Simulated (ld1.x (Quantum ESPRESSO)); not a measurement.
# Plane-wave convergence, TM potential for tungsten (W)

- Element: tungsten
- Generator: ld1.x (Quantum ESPRESSO) 7.5
- Type: norm-conserving Troullier–Martins (Kleinman–Bylander form)
- Functional: PBE
- Relativity: scalar-relativistic
- Frozen core: [Xe] 4f14
- Valence charge: 6
- Reference configuration: 5d4 6s2 6p0
- Partial waves: 6s (bound): rc 2.65 bohr; 6p (bound, empty): rc 4.15 bohr; 5d (bound): rc 1.95 bohr
- Local potential: the d channel
- Core correction: none

The pseudo-atom Hamiltonian at the reference potential is diagonalised in spherical Bessel functions j_l(qr) that vanish at 20 bohr, with q² up to the cutoff. All-electron valence levels (Ry): 6s -0.4199, 6p -0.1001, 5d -0.3293.

How do the lowest levels (Ry) of each channel move with the cutoff, and are there ghosts?

```csv
cutoff (Ry),s #1,s #2,s #3,p #1,p #2,d #1,d #2,f #1,Σ f·Δε (mRy)
8,-1.9186,-0.4150,0.0018,-0.1000,0.0495,-0.0756,0.0677,0.1094,1024.2
10,-2.5728,-0.4167,0.0018,-0.1000,0.0494,-0.1374,0.0644,0.1094,773.8
12,-3.0285,-0.4182,0.0018,-0.1000,0.0194,-0.1970,0.0624,0.1094,532.3
15,-3.3051,-0.4193,0.0018,-0.2858,-0.1000,-0.2465,0.0612,0.1094,332.5
18,-3.4910,-0.4198,0.0017,-0.4019,-0.1000,-0.2954,0.0602,0.1094,135.9
21,-3.5317,-0.4198,0.0017,-0.4698,-0.1000,-0.3130,0.0599,0.1094,65.3
25,-3.5447,-0.4198,0.0017,-0.5160,-0.1000,-0.3224,0.0598,0.1094,27.6
30,-3.5478,-0.4198,0.0017,-0.5289,-0.1000,-0.3279,0.0597,0.1094,5.6
35,-3.5479,-0.4199,0.0017,-0.5310,-0.1000,-0.3291,0.0597,0.1094,0.8
40,-3.5481,-0.4199,0.0017,-0.5311,-0.1000,-0.3292,0.0597,0.1094,0.2
45,-3.5483,-0.4199,0.0017,-0.5311,-0.1000,-0.3292,0.0597,0.1094,0.2
400,-3.5487,-0.4199,0.0017,-0.5314,-0.1000,-0.3293,0.0596,0.1094,0.0
```

Result: ghost states, extra bound levels that the all-electron valence spectrum of the same l lacks: s at -48.3 eV, p at -7.2 eV (a true bound ghost makes a file unfit for plane-wave use); 10 mRy is reached at 30 Ry and 1 mRy at 35 Ry.

2 of 7 tests not solved or not reliable.

Run time: the calculation behind this needed 2.2 s of wall time on one thread (processor not recorded).
